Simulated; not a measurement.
Results of a calculation; reference values are marked as such.
Np83+, 10 electrons, occupied as [He] 2s1 2p6 3p1 (not the ground configuration). Level of theory: Dirac Kohn-Sham, LDA (Slater exchange, Perdew-Wang correlation), spin-unpolarised, spherical densities, finite nucleus; open shells are shared between the two j in proportion to 2j + 1; Fermi nuclear charge, rms radius 5.7436 fm (a radial shooting solver on a logarithmic mesh with Libxc functionals).

Normalised radial functions P(r) = r R(r) (large component), r in bohr:

r           2s1/2    3p1/2    3p3/2
0.001267   1.3910   0.1479   0.0217
0.001572   1.5745   0.1813   0.0321
0.001936   1.7586   0.2215   0.0467
0.002403   1.9498   0.2741   0.0685
0.002982   2.1293   0.3408   0.1001
0.003701   2.2797   0.4251   0.1451
0.004557   2.3748   0.5271   0.2060
0.005656   2.3917   0.6588   0.2933
0.007019   2.2880   0.8206   0.4121
0.008642   2.0347   1.0063   0.5630
0.01073    1.5735   1.2271   0.7626
0.01331    0.8826   1.4648   1.0059
0.01652   -0.0380   1.6938   1.2819
0.02034   -1.0976   1.8640   1.5515
0.02525   -2.2705   1.9231   1.7820
0.03133   -3.3420   1.7772   1.8781
0.03889   -4.0933   1.3398   1.7313
0.04788   -4.3300   0.5968   1.2641
0.05942   -3.9873  -0.4686   0.3991
0.07375   -3.1423  -1.6537  -0.7646
0.09153   -2.0699  -2.6425  -1.9609
0.1127    -1.1326  -3.0881  -2.7773
0.1399    -0.4706  -2.8559  -2.9538
0.1736    -0.1429  -2.0659  -2.4124
0.2137    -0.0315  -1.1666  -1.5273
0.2652    -0.0041  -0.4694  -0.6962
0.3292    -0.0003  -0.1280  -0.2178
0.4086    0.0000  -0.0217  -0.0432

2s1/2: eigenvalue -30684 eV, 1 radial node at r = 0.0164 bohr, <r> = 0.0547 bohr, 90 % of the charge inside 0.0865 bohr. 3p1/2: eigenvalue -12477.9 eV, 1 radial node at r = 0.0543 bohr, <r> = 0.123 bohr, 90 % of the charge inside 0.185 bohr. 3p3/2: eigenvalue -11294.4 eV, 1 radial node at r = 0.0643 bohr, <r> = 0.138 bohr, 90 % of the charge inside 0.205 bohr.

Time and hardware: the run behind this took 0.04 s on one thread (processor not recorded).
